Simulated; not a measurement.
The gradient vanishes at this geometry of SnH3F (point group C2v).

```xyz
5

Sn    -0.1370     0.0000     0.0000
F      1.8831     0.0000     0.0000
H      0.0956     1.7254     0.0000
H     -1.9374     0.0000     0.0000
H      0.0956    -1.7254     0.0000
```
Charge 0, spin multiplicity 1.

Task: A frequency calculation with PBE-D3(BJ)/def2-TZVP with def2 ECPs, restricted as run follows. What does it show?

Result: First-order saddle, 775i cm⁻¹. Modes (cm⁻¹): 775i, 476, 492, 578, 804, 879 (the lowest ones). The lowest imaginary mode moves mainly H4, H3, H5. Stepping along it and relaxing lowers the energy by 48.1 kcal/mol: the bonds are kept, in a shape that is tetrahedral (that point against this one: H–Sn 1.71 against 1.74/1.80 Å; F–Sn 1.95 against 2.02 Å; sorted bond angles differing by up to 75°), and the point group is then C3v (minimum). The finite-difference Hessian keeps the D3 coordination weights fixed.
